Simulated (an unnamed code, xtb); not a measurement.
One start relaxed at several levels (xtb for GFN2-xTB, else the unnamed code in def2-TZVP; the unnamed code runs restricted): TiF2Cl2, start shape: trigonal monopyramidal, Cl at the apex.

```xyz
5

Ti    -0.1660    -0.4325    -0.3174
Cl     0.6892     1.3803     1.5908
Cl    -0.3121     1.6035    -2.1863
F     -1.9906    -0.9337     0.9764
F      1.7795    -1.6177    -0.0634
```
Charge 0, spin multiplicity 1.

Bonds are judged by distance (1.2 times the sum of covalent radii, 1.32 for bridging hydrogen, 1.5 where pieces are held stiffly; atoms across a flat four-ring of two O, N, S or halogen bridges, and doubly bridged s-block atoms, are not joined).

```csv
level,first stationary point,lowering from it (kcal/mol),final structure,point group,Cl–Ti bonds (Å),F–Ti bonds (Å),lowest mode (cm⁻¹),"rough cost (core-s, shared machine)"
GFN2-xTB,minimum,0.0,"same bonds, tetrahedral",C2v,2.112,1.692,138,-
PBE,minimum,0.0,"same bonds, tetrahedral",C2v,2.188,1.755,120,200
B3LYP (VWN5),minimum,0.0,"same bonds, tetrahedral",C2v,?,?,?,300
```

Problem. Estimate the withheld B3LYP (VWN5) entries.

Solution. 
- B3LYP (VWN5), Cl–Ti bonds (Å): 2.186
- B3LYP (VWN5), F–Ti bonds (Å): 1.747
- B3LYP (VWN5), lowest mode (cm⁻¹): 125
